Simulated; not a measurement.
Consider the redistribution: `[F][Hf]([SH])([SH])[SH]` + `Cl[SiH]1BCO1` → `[SH][Hf]([SH])([SH])[Cl]` + `F[SiH]1BCO1`.

Program: an electronic-structure code. Geometries: PBE0-D4/def2-TZVP. ΔE: electronic, gas phase. CCSD(T)/CBS is the MP2 limit (def2-TZVPP, def2-QZVPP) plus CCSD(T) − MP2 in def2-TZVPP, frozen cores. DFT in def2-TZVPP. Elements past krypton have def2 core potentials. For Hf outer-core shells are correlated without core-valence functions, which leaves a few kJ/mol of doubt a bond. One conformer a species, not always the lowest.

Is it downhill or uphill in electronic energy at CCSD(T)/CBS, and by how much? (An estimate is asked.)

The program gave: Downhill: ΔE = -25.6 kJ/mol.

What do these levels give: PBE0-D4, B2PLYP, PBE0, CCSD/def2-TZVPP, HF/def2-QZVPP, MP2/CBS(def2)? (Best estimate.)

The program gave: PBE0-D4 -16.1, B2PLYP -21.6, PBE0 -15.3, CCSD/def2-TZVPP -25.4, HF/def2-QZVPP -30.2, MP2/CBS(def2) -29.7 kJ/mol.

Largest T1 diagnostic among the species: 0.016.

From PBE to PBE0 (25 % exact exchange), in def2-TZVPP and without D4, ΔE moves by −7.2 kJ/mol.

Wall-clock times of runs on species here (8 to 9 atoms): PBE0-D4/def2-TZVPP single point (4 runs), 2.6 to 5.5 s each; CCSD(T)/def2-TZVPP single point (4 runs), 43 s to 4.8 min each. They ran on 2 to 4 threads of various Arm Neoverse and Intel Xeon processors. The hosts were shared with other jobs. The program was a development build.
